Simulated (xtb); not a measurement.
xtb was given this input:
```
$ xtb mol.xyz --gfn 2 --chrg 1 --opt vtight --json

# file mol.xyz
4

C     -0.03777222    -0.04480160     0.03064059
H      1.06730091    -0.18529724    -0.00935048
H     -0.72172940    -0.78276328    -0.01493419
H     -0.32549290     1.01931026    -0.00858291
```

Task: Give the HOMO-LUMO gap at the level GFN2-xTB run with xtb.

Result: 2.23 eV

Task: What total energy at the end of the optimisation does GFN2-xTB give?

Result: -3.0194 Eh
